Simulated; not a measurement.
Energy difference R1 + R2 → P1, each structure at its B3LYP-D3(BJ)/def2-TZVP stationary point, reached from a drawn start (curvature not checked).
R1: C2H8AlN (SMILES [CH3][Al]([CH3])[NH2]), charge 0, multiplicity 1.
P1, C2H10AlNO (SMILES N.[CH3][Al]([CH3])[OH]) (charge 0, multiplicity 1):
```xyz
15

Al     0.289    -0.005    -0.286
N      0.290    -0.018     1.772
H      0.841     0.775     2.089
H     -0.621     0.021     2.216
H      0.767    -0.860     2.083
O      2.033    -0.046    -0.300
H      2.572    -0.060    -1.089
C     -0.587     1.712    -0.720
H     -0.595     1.893    -1.800
H     -1.634     1.740    -0.399
H     -0.082     2.571    -0.267
C     -0.668    -1.671    -0.744
H     -1.715    -1.655    -0.422
H     -0.686    -1.836    -1.827
H     -0.204    -2.561    -0.305
```
R2: H2O (SMILES O), charge 0, multiplicity 1.

P less R. No zero-point or thermal terms. One arrangement of each flexible species, with no search for the lowest. No counterpoise correction.

Cores are frozen in the correlated methods.

Codes used: unnamed code (Gaussian orbitals). Each number belongs to the level named beside it.

Total energies in hartree:

| structure | PBE/def2-TZVPPD | PBE0/def2-TZVPPD | CCSD(T)/aug-cc-pV(D+d)Z |
|---|---|---|---|
| R1 | -378.003921 | -378.048212 | -377.466746 |
| P1 | -454.437936 | -454.485103 | -453.797495 |
| R2 | -76.383563 | -76.383289 | -76.273845 |

Question: Work out the reaction energy at each level in kcal/mol (1 hartree = 627.50947 kcal/mol), and say how far PBE/def2-TZVPPD lies from CCSD(T)/aug-cc-pV(D+d)Z.

Answer: 
- PBE/def2-TZVPPD: (-454.437936) − (-378.003921) − (-76.383563) = -0.050452 hartree = -31.66 kcal/mol
- PBE0/def2-TZVPPD: (-454.485103) − (-378.048212) − (-76.383289) = -0.053602 hartree = -33.64 kcal/mol
- CCSD(T)/aug-cc-pV(D+d)Z: (-453.797495) − (-377.466746) − (-76.273845) = -0.056904 hartree = -35.71 kcal/mol
PBE/def2-TZVPPD less CCSD(T)/aug-cc-pV(D+d)Z: 4.05 kcal/mol. CCSD(T)/aug-cc-pV(D+d)Z is the level counted from, the highest shown, and no exact or measured value.

The program is an electronic-structure code.
